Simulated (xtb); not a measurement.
xtb input (GFN2-xTB):

```bash
xtb mol.xyz --gfn 2 --ohess tight --chrg 0 --uhf 1
```
mol.xyz:
```
17

C     -2.55130831    -0.54062760    -0.19706387
C     -1.30704443     0.09414386     0.44682250
C     -0.07225340    -0.06596237    -0.33723454
C      1.11668839     0.61302022     0.31424869
C      2.39518886     0.48621574    -0.53344366
O      1.39861953    -0.08289423     1.55170186
H     -2.35958620    -1.63684356    -0.33455722
H     -3.42154841    -0.39757183     0.33943151
H     -2.70942766    -0.07103396    -1.22237821
H     -1.21673960    -0.40582122     1.44860463
H     -1.53382098     1.16630412     0.63202445
H     -0.19751705     0.31165528    -1.32633417
H      0.13537474    -1.18916659    -0.45506898
H      3.21916544     0.95317718    -0.03597868
H      2.27211776     0.94858692    -1.55464724
H      2.64885998    -0.61583421    -0.68298542
H      2.14550002     0.43578603     1.98157056
```

Output:

```
-----------------------------------------------------------
     |                   =====================                   |
     |                           x T B                           |
     |                   =====================                   |
     |                         S. Grimme                         |
     |          Mulliken Center for Theoretical Chemistry        |
     |                    University of Bonn                     |
      -----------------------------------------------------------

   xtb is free software: you can redistribute it and/or modify it under
   the terms of the GNU Lesser General Public License as published by
   the Free Software Foundation, either version 3 of the License, or
   (at your option) any later version.

   xtb is distributed in the hope that it will be useful,
   but WITHOUT ANY WARRANTY; without even the implied warranty of
   MERCHANTABILITY or FITNESS FOR A PARTICULAR PURPOSE.  See the
   GNU Lesser General Public License for more details.

   Cite this work as:
   * C. Bannwarth, E. Caldeweyher, S. Ehlert, A. Hansen, P. Pracht,
     J. Seibert, S. Spicher, S. Grimme, WIREs Comput. Mol. Sci., 2020, 11,
     e01493. DOI: 10.1002/wcms.1493

   for GFN2-xTB:
   * C. Bannwarth, S. Ehlert and S. Grimme., J. Chem. Theory Comput., 2019,
     15, 1652-1671. DOI: 10.1021/acs.jctc.8b01176
   for GFN1-xTB:
   * S. Grimme, C. Bannwarth, P. Shushkov, J. Chem. Theory Comput., 2017,
     13, 1989-2009. DOI: 10.1021/acs.jctc.7b00118
   for GFN0-xTB:
   * P. Pracht, E. Caldeweyher, S. Ehlert, S. Grimme, ChemRxiv, 2019, preprint.
     DOI: 10.26434/chemrxiv.8326202.v1
   for GFN-FF:
   * S. Spicher and S. Grimme, Angew. Chem. Int. Ed., 2020, 59, 15665-15673.
     DOI: 10.1002/anie.202004239

   for ALPB and GBSA implicit solvation:
   * S. Ehlert, M. Stahn, S. Spicher, S. Grimme, J. Chem. Theory Comput.,
     2021, 17, 4250-4261. DOI: 10.1021/acs.jctc.1c00471

   for ddCOSMO and CPCM-X implicit solvation:
   * M. Stahn, S. Ehlert, S. Grimme, J. Phys. Chem. A,
     2023, XX, XXXX-XXXX. DOI: 10.1021/acs.jpca.3c04382

   for DFT-D4:
   * E. Caldeweyher, C. Bannwarth and S. Grimme, J. Chem. Phys., 2017,
     147, 034112. DOI: 10.1063/1.4993215
   * E. Caldeweyher, S. Ehlert, A. Hansen, H. Neugebauer, S. Spicher,
     C. Bannwarth and S. Grimme, J. Chem. Phys., 2019, 150, 154122.
     DOI: 10.1063/1.5090222
   * E. Caldeweyher, J.-M. Mewes, S. Ehlert and S. Grimme, Phys. Chem. Chem. Phys.
     2020, 22, 8499-8512. DOI: 10.1039/D0CP00502A

   for sTDA-xTB:
   * S. Grimme and C. Bannwarth, J. Chem. Phys., 2016, 145, 054103.
     DOI: 10.1063/1.4959605

   in the mass-spec context:
   * V. Asgeirsson, C. Bauer and S. Grimme, Chem. Sci., 2017, 8, 4879.
[...]

           -------------------------------------------------
          |               Frequency Printout                |
           -------------------------------------------------
 projected vibrational frequencies (cm⁻¹)
eigval :       -0.00    -0.00     0.00     0.00     0.00     0.00
eigval :       58.41    82.49   110.56   142.05   230.12   296.31
eigval :      306.90   348.51   374.97   485.36   779.77   837.63
eigval :      890.17   918.55   999.73  1014.18  1069.96  1078.52
eigval :     1092.29  1116.32  1224.60  1263.61  1277.05  1327.11
eigval :     1335.59  1346.81  1399.51  1412.66  1460.30  1475.46
eigval :     1484.56  1492.76  1502.84  1505.51  2850.64  2952.46
eigval :     2967.68  2974.46  2989.34  2991.34  3026.91  3029.51
eigval :     3035.99  3046.57  3553.15
 reduced masses (amu)
   1: 10.65   2: 10.21   3:  9.96   4: 11.97   5:  9.85   6: 11.98   7:  8.42   8:  7.32
   9:  2.72  10:  8.85  11:  2.03  12:  7.19  13:  4.37  14:  8.62  15: 10.47  16:  9.69
  17:  2.19  18: 10.41  19:  3.29  20:  7.54  21:  4.35  22:  3.95  23:  5.24  24:  7.86
  25:  7.67  26:  4.89  27:  5.21  28:  3.06  29:  3.26  30:  8.39  31:  4.95  32:  8.98
  33:  3.18  34:  3.11  35:  2.25  36:  1.69  37:  1.63  38:  1.88  39:  1.53  40:  1.59
  41:  1.74  42:  1.73  43:  1.63  44:  1.82  45:  1.83  46:  1.54  47:  1.94  48:  1.82
  49:  1.39  50:  1.70  51:  1.87
 IR intensities (km·mol⁻¹)
   1:  0.20   2:  0.25   3:  1.07   4:  0.05   5:  0.17   6:  0.03   7:  0.39   8:  0.42
   9:  0.35  10:  5.37  11:  0.02  12: 38.76  13:104.41  14:  1.06  15:  6.30  16:  7.61
  17:  5.62  18:  4.14  19:  4.39  20: 11.84  21:  2.77  22:  1.76  23: 16.66  24:  1.73
  25: 12.11  26: 67.25  27: 20.83  28: 12.39  29:  2.93  30: 63.72  31: 24.62  32:112.45
  33:  5.06  34:  0.47  35:  1.85  36:  4.36  37:  0.50  38:  0.61  39:  2.72  40:  1.57
  41: 49.23  42: 29.21  43: 50.34  44: 18.64  45: 42.38  46: 36.80  47: 58.56  48: 53.22
  49: 36.78  50: 26.06  51: 12.89
 Raman intensities (Ä⁴*amu⁻¹)
   1:  0.00   2:  0.00   3:  0.00   4:  0.00   5:  0.00   6:  0.00   7:  0.00   8:  0.00
   9:  0.00  10:  0.00  11:  0.00  12:  0.00  13:  0.00  14:  0.00  15:  0.00  16:  0.00
  17:  0.00  18:  0.00  19:  0.00  20:  0.00  21:  0.00  22:  0.00  23:  0.00  24:  0.00
  25:  0.00  26:  0.00  27:  0.00  28:  0.00  29:  0.00  30:  0.00  31:  0.00  32:  0.00
  33:  0.00  34:  0.00  35:  0.00  36:  0.00  37:  0.00  38:  0.00  39:  0.00  40:  0.00
  41:  0.00  42:  0.00  43:  0.00  44:  0.00  45:  0.00  46:  0.00  47:  0.00  48:  0.00
  49:  0.00  50:  0.00  51:  0.00
 output can be read by thermo (or use thermo option).
 writing <g98.out> molden fake output.
 recommended (thermochemical) frequency scaling factor: 1.0
           -------------------------------------------------
          |             Thermodynamic Functions             |
           -------------------------------------------------

c1  symmetry found (for desy threshold:  0.10E+00) used in thermo

          ...................................................
          :                      SETUP                      :
          :.................................................:
          :  # frequencies                          45      :
          :  # imaginary freq.                       0      :
          :  linear?                             false      :
          :  only rotor calc.                    false      :
          :  symmetry                               c1      :
          :  rotational number                       1      :
          :  scaling factor                  1.0000000      :
          :  rotor cutoff                   50.0000000 cm⁻¹ :
          :  imag. cutoff                  -20.0000000 cm⁻¹ :
          :.................................................:

    mode    ω/cm⁻¹     T·S(HO)/kcal·mol⁻¹    T·S(FR)/kcal·mol⁻¹   T·S(vib)
   ------------------------------------------------------------------------
Note: The following floating-point exceptions are signalling: IEEE_UNDERFLOW_FLAG IEEE_DENORMAL
normal termination of xtb
       1     58.41    -1.34469 ( 65.07%)    -1.01010 ( 34.93%)    -1.22781
       2     82.49    -1.14217 ( 88.10%)    -0.90798 ( 11.90%)    -1.11431
       3    110.56    -0.97166 ( 95.99%)    -0.82126 (  4.01%)    -0.96562
       4    142.05    -0.82768 ( 98.49%)    -0.74707 (  1.51%)    -0.82646
       5    230.12    -0.55993 ( 99.78%)    -0.60422 (  0.22%)    -0.56003
       6    296.31    -0.42864 ( 99.92%)    -0.52935 (  0.08%)    -0.42872
   ------------------------------------------------------------------------

   temp. (K)  partition function   enthalpy   heat capacity  entropy
                                   cal/mol     cal/K/mol   cal/K/mol   J/K/mol
 298.15  VIB   282.                 3634.732     22.548     22.892
         ROT  0.196E+06              888.752      2.981     27.201
         INT  0.553E+08             4523.484     25.529     50.093
         TR   0.787E+27             1481.254      4.968     39.290
         TOT                        6004.7378    30.4969    89.3828   373.9775

       T/K    H(0)-H(T)+PV         H(T)/Eh          T*S/Eh         G(T)/Eh
   ------------------------------------------------------------------------
    298.15    0.956916E-02    0.158013E+00    0.424686E-01    0.115544E+00
   ------------------------------------------------------------------------

         :::::::::::::::::::::::::::::::::::::::::::::::::::::
         ::                  THERMODYNAMIC                  ::
         :::::::::::::::::::::::::::::::::::::::::::::::::::::
         :: total free energy         -20.197032072294 Eh   ::
         ::.................................................::
         :: total energy              -20.312576260182 Eh   ::
         :: zero point energy           0.148443665705 Eh   ::
         :: G(RRHO) w/o ZPVE           -0.032899477817 Eh   ::
         :: G(RRHO) contrib.            0.115544187888 Eh   ::
         :::::::::::::::::::::::::::::::::::::::::::::::::::::

optimized geometry written to: xtbopt.xyz

           -------------------------------------------------
          | TOTAL ENERGY              -20.312576260182 Eh   |
          | TOTAL ENTHALPY            -20.154563435656 Eh   |
          | TOTAL FREE ENERGY         -20.197032072294 Eh   |
          | GRADIENT NORM               0.000359411730 Eh/α |
          | HOMO-LUMO GAP               8.956316226206 eV   |
           -------------------------------------------------

------------------------------------------------------------------------
------------------------------------------------------------------------
 total:
 SCF:
 ANC optimizer:
 analytical hessian:
```
